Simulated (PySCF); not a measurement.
Isomers of C3H4O. Isolated molecules, 0 K electronic values unless said otherwise. One relaxed conformer stands for each flexible species; it need not be the lowest. Strings in code marks are SMILES.

Method: PBE-D3(BJ)/def2-TZVP (PySCF). Delta-SCF ions had no search for a lower state. Excitations are Tamm–Dancoff values on a coarser integration grid. The basis has no diffuse functions, so Rydberg states are missing or too high.

```
species                             vertical ionisation energy (Delta-SCF) (eV)  S1–T1 gap (TDA) (eV)
----------------------------------  -------------------------------------------  --------------------
`O=C1CC1`                                                                  9.27                  0.61
`C=C=CO`                                                                   8.83                  0.40
`C=C1CO1`                                                                  9.31                  1.50
`CC#CO`                                                                    8.98                  0.23
`C#CCO`                                                                    9.83                  0.67
`C1=C(O)C1` (H–O–C–C torsion 180°)                                         8.78                  0.85
`COC#C`                                                                    9.30                  0.43
`OC1C=C1` (H–O–C–C torsion 114°)                                           9.52                  0.40
```
